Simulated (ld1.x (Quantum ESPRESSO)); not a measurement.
**Building the PAW potential for lead (PBE, fully relativistic).**

ld1.x (Quantum ESPRESSO) 7.5 input, shortened:

```
&input
   title='Pb', zed=82., rel=2, dft='PBE', iswitch=3,
   config='[Xe] 4f14 5d10 6s2 6p2 6d-2', rel_dist='average'
 /
 &inputp
   pseudotype=3, lpaw=.true., tm=.true., lloc=-1, rcloc=2.25,
   nlcc=.true., new_core_ps=.true.,
   which_augfun='PSQ', rmatch_augfun_nc=.true.
 /
5
6S  1  0   2.00   0.00  1.25  1.55  0.0
6S  1  0   0.00   0.45  1.25  1.55  0.0
6P  2  1   2.00   0.00  1.90  2.35  0.0
6P  2  1   0.00   0.60  1.90  2.35  0.0
6D  3  2  -2.00  -0.10  1.45  2.00  0.0
 &test
   configts(1)='6s2 6p2'
 /
```

Open shells are filled in proportion to 2j + 1 (rel_dist='average').

**Question.** Does the generator finish with these settings?

**Answer.** No. ld1.x (Quantum ESPRESSO) 7.5 stopped with "new_paw_hamiltonian: negative rho": the spherical valence density built from the smooth waves and the augmentation charge turned negative at some radius.

Time and hardware: the run behind this lasted 0.24 s of wall time on one thread (processor not recorded).
